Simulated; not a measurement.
The numbers below are computed, except where a source is named.
Md3+, 98 electrons, occupied as [Rn] 5f12.

Level of theory: scalar-relativistic Kohn-Sham, r2SCAN, spin-polarised, spherical densities, finite nucleus; open shells are filled with parallel spins first (spin-orbit coupling, left out, can overturn this in heavy ions); meta-GGA in the generalised Kohn-Sham scheme; Fermi nuclear charge, rms radius 5.89 fm (estimated from 0.836 A^(1/3) + 0.57 fm) (a radial shooting solver on a logarithmic mesh with Libxc functionals).

Energy parts (Ry):
total: -71222.0124
kinetic: 87516.7209
electron-nucleus: -183563.1607
Hartree: 25944.5453
exchange-correlation: -1120.1179

Orbitals (lengths in bohr, moments of r in powers of bohr; <r^-3> diverges for s and p1/2):
1s up: occ. 1; eigenvalue (Ry) -10759.86; <r> 0.01181; <r^4> 1.171e-07
1s down: occ. 1; eigenvalue (Ry) -10759.86; <r> 0.01181; <r^4> 1.171e-07
2s up: occ. 1; eigenvalue (Ry) -2092.513; <r> 0.04949; <r^4> 0.00001525
2s down: occ. 1; eigenvalue (Ry) -2092.513; <r> 0.04949; <r^4> 0.00001525
2p up: occ. 3; eigenvalue (Ry) -1674.192; <r^-3> 71500; <r> 0.04751; <r^4> 0.00001548
2p down: occ. 3; eigenvalue (Ry) -1674.192; <r^-3> 71500; <r> 0.04751; <r^4> 0.00001548
3s up: occ. 1; eigenvalue (Ry) -546.4486; <r> 0.1280; <r^4> 0.0005355
3s down: occ. 1; eigenvalue (Ry) -546.4156; <r> 0.1280; <r^4> 0.0005355
3p up: occ. 3; eigenvalue (Ry) -432.4371; <r^-3> 18040; <r> 0.1345; <r^4> 0.0006938
3p down: occ. 3; eigenvalue (Ry) -432.4016; <r^-3> 18040; <r> 0.1345; <r^4> 0.0006938
3d up: occ. 5; eigenvalue (Ry) -347.2565; <r^-3> 1816; <r> 0.1232; <r^4> 0.0005453
3d down: occ. 5; eigenvalue (Ry) -347.2292; <r^-3> 1816; <r> 0.1231; <r^4> 0.0005452
4s up: occ. 1; eigenvalue (Ry) -148.7050; <r> 0.2746; <r^4> 0.01032
4s down: occ. 1; eigenvalue (Ry) -148.6902; <r> 0.2747; <r^4> 0.01032
4p up: occ. 3; eigenvalue (Ry) -111.5163; <r^-3> 4986; <r> 0.2999; <r^4> 0.01511
4p down: occ. 3; eigenvalue (Ry) -111.5079; <r^-3> 4984; <r> 0.2999; <r^4> 0.01511
4d up: occ. 5; eigenvalue (Ry) -78.89075; <r^-3> 466.3; <r> 0.3100; <r^4> 0.01858
4d down: occ. 5; eigenvalue (Ry) -78.87944; <r^-3> 466.2; <r> 0.3100; <r^4> 0.01857
4f up: occ. 7; eigenvalue (Ry) -46.16795; <r^-3> 107.6; <r> 0.2996; <r^4> 0.01871
4f down: occ. 7; eigenvalue (Ry) -46.14141; <r^-3> 107.5; <r> 0.2996; <r^4> 0.01869
5s up: occ. 1; eigenvalue (Ry) -36.10209; <r> 0.5582; <r^4> 0.1688
5s down: occ. 1; eigenvalue (Ry) -36.01694; <r> 0.5576; <r^4> 0.1681
5p up: occ. 3; eigenvalue (Ry) -24.22869; <r^-3> 1278; <r> 0.6331; <r^4> 0.2869
5p down: occ. 3; eigenvalue (Ry) -24.11205; <r^-3> 1283; <r> 0.6324; <r^4> 0.2859
5d up: occ. 5; eigenvalue (Ry) -12.98017; <r^-3> 101.5; <r> 0.7288; <r^4> 0.5453
5d down: occ. 5; eigenvalue (Ry) -12.84503; <r^-3> 101.9; <r> 0.7284; <r^4> 0.5456
5f up: occ. 7; eigenvalue (Ry) -2.69352; <r^-3> 13.08; <r> 1.025; <r^4> 3.196
5f down: occ. 5; eigenvalue (Ry) -2.57042; <r^-3> 12.94; <r> 1.035; <r^4> 3.412
6s up: occ. 1; eigenvalue (Ry) -6.88129; <r> 1.217; <r^4> 3.927
6s down: occ. 1; eigenvalue (Ry) -6.78538; <r> 1.223; <r^4> 4.011
6p up: occ. 3; eigenvalue (Ry) -4.04716; <r^-3> 203.7; <r> 1.517; <r^4> 9.830
6p down: occ. 3; eigenvalue (Ry) -3.98866; <r^-3> 199.1; <r> 1.527; <r^4> 10.10

The highest occupied level is 5f down at -34.972 eV. For comparison, the ionisation energy in NIST's Atomic Spectra Database is 40.0 eV (semi-empirical). In exact Kohn-Sham theory the highest level is minus the ionisation energy, but local and semilocal functionals leave it too shallow, through self-interaction and a potential that decays too fast; potentials with the right tail come closer. Summed over all electrons, <r^2> = 47.40 bohr^2, which gives a Langevin (diamagnetic) susceptibility term of -37.5 x 10^-6 cm^3/mol. The electron density at the nucleus is 1.495e+07 e/bohr^3 (large components only). Spin moment in Bohr magnetons: 2.

The calculation behind this took 0.31 s of wall time on one thread (processor not recorded).
